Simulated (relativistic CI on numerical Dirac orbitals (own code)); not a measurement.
## Fm¹⁰⁺: computed level list

Method of calculation: Dirac-Coulomb-Breit CI, orbitals from a KLI potential per configuration, model QED (radiative potential, 1s self-energy scaled to tabulated hydrogen-like ionisation energies), unscaled Slater integrals (own radial code, finite nucleus).

CI space (outside the closed core [Xe] 4f14 5d10): 5f4 6s2 6p6, 5f5 6s2 6p5, 5f5 6s 6p6, 5f3 6s2 6p6 6d, 5f3 6s2 6p6 5g, 5f3 6s2 6p6 7s, 5f2 6s2 6p6 6d 7s. Levels of other configurations are missing.

| No. | Configuration | Term | J | E (cm⁻¹) | % | Next component (%) | Landé g |
| --- | --- | --- | --- | --- | --- | --- | --- |
| 1 | 5f5(6H°) 6p5 | 7H | 3 | 0.0 | 28 | 21 5G | 0.877 |
| 2 | 5f5(6H°) 6p5 | 7H | 2 | 1327.5 | 31 | 24 5G | 0.509 |
| 3 | 5f5(6H°) 6p5 | 7H | 4 | 6256.3 | 41 | 16 5G | 1.055 |
| 4 | 5f5(6H°) 6p5 | 7G | 1 | 8851.8 | 59 | 29 5F | -0.152 |
| 5 | 5f5(6H°) 6p5 | 7H | 5 | 12367.7 | 49 | 16 7I | 1.177 |
| 6 | 5f5(6F°) 6p5 | 7D | 3 | 13866.5 | 18 | 14 7F | 1.353 |
| 7 | 5f5(6F°) 6p5 | 7D | 2 | 14581.3 | 48 | 15 5D | 1.653 |
| 8 | 5f5(6F°) 6p5 | 7G | 4 | 15213.2 | 16 | 14 3H | 1.029 |
| 9 | 5f5(6F°) 6p5 | 7D | 1 | 15457.2 | 70 | 12 5P | 2.616 |
| 10 | 5f5(6H°) 6p5 | 7H | 6 | 17806.9 | 49 | 18 7I | 1.240 |
| 11 | 5f5(6H°) 6p5 | 5H | 3 | 18929.5 | 27 | 22 7G | 0.942 |
| 12 | 5f5(6H°) 6p5 | 7G | 2 | 20059.3 | 39 | 20 5G | 0.685 |
| 13 | 5f5(6F°) 6p5 | 7G | 5 | 22693.4 | 29 | 17 5H | 1.213 |
| 14 | 5f5(6H°) 6p5 | 7H | 7 | 22831.3 | 43 | 20 7I | 1.264 |
| 15 | 5f5(6F°) 6p5 | 7D | 4 | 23308.8 | 28 | 24 7F | 1.367 |
| 16 | 5f5(2F°) 6p5 | 3D | 1 | 27165.9 | 25 | 19 5D | 0.683 |
| 17 | 5f5(6H°) 6p5 | 7H | 8 | 27336.3 | 29 | 21 5I | 1.238 |
| 18 | 5f5(4F°) 6p5 | 5D | 0 | 27597.7 | 62 | 28 7F |  |
| 19 | 5f5(6F°) 6p5 | 7G | 6 | 27702.7 | 36 | 23 5H | 1.266 |
| 20 | 5f5 6s2 6p5 | 5G | 3 | 28032.2 | 17 | 16 7H | 1.037 |
| 21 | 5f5(6H°) 6p5 | 5I | 4 | 28256.3 | 22 | 18 5H | 1.026 |
| 22 | 5f5(4G°) 6p5 | 5H | 7 | 29092.8 | 27 | 24 7G | 1.201 |
| 23 | 5f5(6F°) 6p5 | 5F | 1 | 29717.6 | 30 | 25 5D | 0.721 |
| 24 | 5f5(6H°) 6p5 | 7G | 2 | 29895.4 | 26 | 16 5D | 1.084 |
| 25 | 5f5(6H°) 6p5 | 7G | 4 | 31497.6 | 20 | 12 5G | 1.129 |
| 26 | 5f5(6H°) 6p5 | 5I | 5 | 31939.8 | 26 | 18 7F | 1.198 |
| 27 | 5f5(6F°) 6p5 | 7D | 3 | 32477.8 | 25 | 11 5D | 1.332 |
| 28 | 5f5(4I°) 6p5 | 5K | 9 | 34259.1 | 25 | 19 7I | 1.139 |
| 29 | 5f5(4I°) 6p5 | 5H | 5 | 34696.1 | 19 | 18 5I | 1.177 |
| 30 | 5f5(6H°) 6p5 | 5G | 3 | 35160.2 | 34 | 26 7G | 0.932 |

Energies count from the lowest computed level. Percentages are summed over parent terms; the parents shown are those of the largest component, closed shells are left out there.

The mean weight of the leading LS term, summed over parents, in these 30 levels is 33 %, and that of the leading jj configuration (from the same eigenvectors) 56 %, so jj coupling describes them better and the LS labels are nominal.

At this charge energies of transitions that change n are usually good to better than 1 %, and those within a shell (Δn = 0) to a few per cent. Terms inside the open d or f shell come out 10 to 20 % too wide with unscaled integrals. Levels and lines within the n = 5 or 6 shells can be off by up to 10 % or somewhat more, and those that change n by about 2 %, since core polarisation is missing. The computed lowest level isn't the tabulated ground level, which NIST ASD gives as 5f4 5I4.

LS names give the leading component of a level, which can be under half, so a name can repeat, a term be missing and a line seem to break the LS rules.

The calculation behind this took 2.8 s on one thread (processor not recorded).
